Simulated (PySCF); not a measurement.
## Identify the compound

The spectra below were simulated for a compound C4H7B.

¹H NMR (500 MHz, computed): δ 7.56 (br, 2H), 2.15 (t, J = 3.1 Hz, 2H), 2.11 (tq, J = 8.2, 3.3 Hz, 1H), 1.78 (s, 1H), 1.45 (q, J = 3.1 Hz, 1H).

¹³C{¹H} NMR (computed): δ 44.1 (CH), 28.5 (CH2), 10.1 (CH).

PySCF calculation with coordinates at the PBE0-D3(BJ)/def2-SVP level, shielding tensors at PBE0/pcSseg-1 (GIAO) and spin–spin couplings from B3LYP/pcJ-1 (spin–dipole term only in couplings to heteroatoms); single conformer, non-relativistic Hamiltonian, fast rotation and ring inversion assumed for equivalent nuclei, isolated molecule.

Chemical shifts δ = σref − σ; TMS for ¹H (σref 31.27) and ¹³C (σref 184.41), all at this level.

**Question.** Which candidate is it?
A. B[C@@H]1CC1=C
B. B/C=C\C=C
C. BCC#CC
D. B[C@H]1[C@H]2C[C@@H]12

**Answer.** D. 

- 3 carbon signals for 4 carbons: some carbons are equivalent by symmetry or fast rotation.
- Carbon types of the structure: 3 × CH, 1 × CH2, leaving 2 H on heteroatoms.
- δC 44.1, 28.5, 10.1: three-membered-ring carbon.
- δH 7.56: hydrogen on a boron bonded to C.
- δH 2.15, 2.11, 1.78, 1.45: hydrogen on a three-membered-ring carbon.

The others: B/C=C\C=C would give 4 carbon signals, not 3; BCC#CC would give 4 carbon signals, not 3; B[C@@H]1CC1=C would give 4 carbon signals, not 3.

Hydrogens on boron are broadened and split by ¹¹B (spin 3/2, 80 %) and 10B (spin 3). A carbon bonded to boron is broadened by the quadrupolar boron nucleus and is often missing from a measured spectrum. Multiplet labels drop couplings under 1 Hz and merge nearly equal ones. Unscaled 3J(H,H) at this level run about 10 % above measured values. Shifts are as computed. Against solution values, carbons near 30 ppm lie about +2 ppm off and those near 130 ppm about +5 ppm. Of 1211 compounds with measured shifts, 218 miss one by over three times the rms of a fit or turn the order of signals round; such compounds aren't used in these exercises. Only one conformer was computed, so three-bond couplings in flexible chains and rings are approximate.

Wall times with 12 atoms in the input: PBE0/pcSseg-1 NMR shielding (4 runs), 6.5 to 12 s each; B3LYP/pcJ-1 indirect spin-spin coupling, 41 s. They ran on one thread (processor not recorded). The times give a sense of scale, and aren't a controlled comparison.
